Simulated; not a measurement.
Reactions of `[NH2][AlH][O]C[SiH3]`.

Program: an electronic-structure code. Geometries: PBE0-D4/def2-TZVP. ΔE: electronic, gas phase. CCSD(T)/CBS adds triple-zeta CCSD(T) − MP2 to the extrapolated MP2 energy (def2 sets, frozen cores). This one scheme is used for every species, atoms too. For atomizations the MP2-based limit and the directly extrapolated one differ by several kJ/mol either way, and by 10 to 25 for some Ge, Se and Sn compounds, so smaller differences from it don't rank the levels. DFT in def2-TZVPP. No spin–orbit coupling; open shells (•) take unrestricted orbitals. Spin–orbit coupling would lower the free atoms: a little for Al, C, O, Si. def2 core potentials past Kr. For Ge, In, Se, Sn outer-core shells are correlated without core-valence functions, so the limit isn't a true one: a few kJ/mol of doubt a bond, and 10 to 20 or more in all where bonds break to atoms. Scalar relativity is left out up to krypton. One conformer a species, not always the lowest.

```json
{"reaction": "`[NH2][AlH][O]C[SiH3]` + `[OH][In]([Cl])[Cl]` → `[SiH3][O][In]([Cl])[Cl]` + `C[O][AlH][NH2]`", "CCSD(T)/CBS(def2) (kJ/mol)": "?"}
{"reaction": "`[NH2][AlH][O]C[SiH3]` + `[CH3][GeH2][SH]` → `[SiH3][CH2][GeH2][SH]` + `C[O][AlH][NH2]`", "CCSD(T)/CBS(def2) (kJ/mol)": "-21"}
{"reaction": "`[NH2][AlH][O]C[SiH3]` → Al• + C• + 8 H• + N• + O• + Si•", "CCSD(T)/CBS(def2) (kJ/mol)": "?"}
{"reaction": "`[NH2][AlH][O]C[SiH3]` + `[OH][Sn]([F])([F])[F]` → `[F][Sn]([F])([F])[O][SiH3]` + `C[O][AlH][NH2]`", "CCSD(T)/CBS(def2) (kJ/mol)": "-116"}
{"reaction": "`[NH2][AlH][O]C[SiH3]` + H–F → `FC[SiH3]` + `[NH2][AlH][OH]`", "CCSD(T)/CBS(def2) (kJ/mol)": "0"}
{"reaction": "`[NH2][AlH][O]C[SiH3]` + H–F → `[NH2][AlH][O]CF` + SiH₄", "CCSD(T)/CBS(def2) (kJ/mol)": "19"}
{"reaction": "`[NH2][AlH][O]C[SiH3]` + SiH₄ → `[SiH3]C[O][AlH][SiH3]` + NH₃", "CCSD(T)/CBS(def2) (kJ/mol)": "87"}
{"reaction": "`[NH2][AlH][O]C[SiH3]` + H₂ → `C[O][AlH][NH2]` + SiH₄", "CCSD(T)/CBS(def2) (kJ/mol)": "-38"}
{"reaction": "`[NH2][AlH][O]C[SiH3]` + `C#C[SeH]` → `C#C[Se][SiH3]` + `C[O][AlH][NH2]`", "CCSD(T)/CBS(def2) (kJ/mol)": "-83"}
{"reaction": "`[NH2][AlH][O]C[SiH3]` + `NC([SiH3])S` → `NC([SiH3])S[SiH3]` + `C[O][AlH][NH2]`", "CCSD(T)/CBS(def2) (kJ/mol)": "?"}
```

Problem. Fill in the missing values. (Best estimate.)

Solution. Computed: `[NH2][AlH][O]C[SiH3]` + `[OH][In]([Cl])[Cl]` → `[SiH3][O][In]([Cl])[Cl]` + `C[O][AlH][NH2]`: -117.6 kJ/mol; `[NH2][AlH][O]C[SiH3]` → Al• + C• + 8 H• + N• + O• + Si•: +4439.6 kJ/mol; `[NH2][AlH][O]C[SiH3]` + `NC([SiH3])S` → `NC([SiH3])S[SiH3]` + `C[O][AlH][NH2]`: -76.3 kJ/mol.

Largest T1 diagnostic: 0.018, for Al•.

Wall times of runs on species here (2 to 14 atoms): PBE0-D4/def2-TZVPP single point (20 runs), 0.05 to 5.5 s each on 2 to 8 threads, plus one NVIDIA H100 GPU for one of the runs; PBE0-D4/def2-TZVP relaxation (20 runs), 0.15 s to 1.9 min each on 2 to 8 threads, plus one NVIDIA H100 GPU for one of the runs; CCSD(T)/def2-TZVPP single point (20 runs), 0.1 s to 18 min each on 2 to 8 threads, plus one NVIDIA H100 GPU for 3 of the runs; PBE0-D4/def2-TZVP vibrational analysis (15 runs), 0.15 s to 2.6 min each on 2 to 8 threads. They ran on various AMD EPYC, Arm Neoverse and Intel Xeon processors (where recorded). Some hosts and some GPUs were shared, so the times are rough. The program was a development build.
